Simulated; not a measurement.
Problem. All-electron atom: At- in [Rn]. Calculated with a radial shooting solver on a logarithmic mesh with Libxc functionals: scalar-relativistic Kohn-Sham, PBEsol, spin-polarised, spherical densities, finite nucleus; Fermi nuclear charge, rms radius 5.5391 fm; Watson sphere of charge +1 and radius 3.49 bohr. Some entries of the table are withheld. Estimate them.

orbital,occ.,eigenvalue (eV),<r> (bohr)
1s,2,-95823.61,0.01529
2s,2,(1),0.06433
2p,6,(2),0.05883
3s,2,-4237.785,0.1660
3p,6,-3502.950,0.1685
3d,10,-2785.583,0.1528
4s,2,-996.6467,0.3634
4p,6,-755.8563,0.3885
4d,10,-487.2145,0.4065
4f,14,(3),0.4178
5s,2,-185.0586,0.7886
5p,6,-115.5189,0.8951
5d,10,-38.3736,1.125
6s,2,-18.6266,1.983
6p,6,-6.4781,(4)

Solution. 
(1) 2s eigenvalue (eV): -17372.99
(2) 2p eigenvalue (eV): -14784.23
(3) 4f eigenvalue (eV): -193.2457
(4) 6p <r> (bohr): 2.727

The run behind this needed 0.44 s on one thread (processor not recorded).
